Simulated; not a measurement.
The geometry has D5h symmetry (within 0.05 Å) and had no frequency check at the DFT level, so a distortion to lower symmetry isn't ruled out.

B3LYP has the VWN-RPA correlation part, as in Gaussian. 

Cartesian coordinates (Å):
```xyz
70

C     -3.9469    -0.0385     1.2247
C     -3.9467     1.1538     0.4151
C     -3.9465     0.7522    -0.9691
C     -3.2003     1.4711    -1.8951
C     -2.4255     2.6078    -1.4762
C     -2.4257     2.9928    -0.1492
C     -3.2006     2.2567     0.8128
C     -2.4261     2.2097     2.0235
C     -2.4264     1.0665     2.7997
C     -3.2012    -0.0759     2.3967
C     -2.4266    -1.2418     2.7263
C     -1.1962    -0.8183     3.3409
C     -1.1960     0.6045     3.3862
C     -0.0004     1.3455     3.2730
C      1.1951     0.6043     3.3866
C      2.4257     1.0659     2.8005
C      2.4260     2.2091     2.0243
C      3.2009     2.2560     0.8138
C      3.9468     1.1529     0.4164
C      3.9465    -0.0395     1.2260
C      3.9465    -1.1779     0.3422
C      3.9468    -0.6892    -1.0136
C      3.9470     0.7513    -0.9678
C      3.2012     1.4704    -1.8941
C      2.4266     0.7830    -2.8917
C      2.4265    -0.5981    -2.9356
C      3.2009    -1.3477    -1.9837
C      2.4260    -2.5088    -1.6382
C      2.4258    -2.9773    -0.3383
C      3.2004    -2.3039     0.6688
C      2.4255    -2.3339     1.8797
C      1.1949    -3.0340     1.6215
C     -0.0007    -2.6971     2.2911
C     -1.1962    -3.0337     1.6211
C     -2.4266    -2.3333     1.8789
C     -3.2011    -2.3031     0.6677
C     -3.9469    -1.1770     0.3409
C     -3.9467    -0.6883    -1.0149
C     -3.2006    -1.3470    -1.9847
C     -2.4261    -2.5082    -1.6390
C     -2.4263    -2.9768    -0.3391
C     -1.1960    -3.4304     0.2539
C     -0.0003    -3.5044    -0.4920
C      1.1951    -3.4306     0.2543
C     -0.0001    -3.0124    -1.8571
C      1.1956    -2.4796    -2.3842
C      1.1959    -1.3019    -3.1839
C      0.0005    -0.6150    -3.4850
C     -1.1952    -1.3016    -3.1843
C     -1.1955    -2.4793    -2.3846
C     -2.4257    -0.5976    -2.9364
C     -2.4255     0.7835    -2.8925
C     -1.1949     1.5016    -3.0951
C     -1.1949     2.6261    -2.2221
C      0.0006     3.1243    -1.6618
C      1.1962     2.6259    -2.2218
C      2.4266     2.6073    -1.4755
C      2.4264     2.9923    -0.1484
C      1.1959     3.4073     0.4718
C      0.0005     3.5286    -0.2683
C     -1.1952     3.4076     0.4714
C     -1.1955     2.9248     1.8107
C     -0.0001     2.5460     2.4579
C      1.1956     2.9245     1.8110
C      1.1962     1.5013    -3.0947
C      0.0006     0.8353    -3.4388
C     -0.0007    -1.5509     3.1809
C      1.1949    -0.8186     3.3413
C      2.4255    -1.2424     2.7271
C      3.2004    -0.0766     2.3978
```
Charge 0, spin multiplicity 1.

**Question.** What is the computed vertical electron affinity (Delta-SCF), HOMO and dipole moment (B3LYP-D3(BJ)/def2-SVP // GFN2-xTB)?

**Answer.** 
```
Property                                  Result
--------------------------------------  --------
vertical electron affinity (Delta-SCF)   2.40 eV
HOMO                                    -6.23 eV
dipole moment                             0.00 D
```
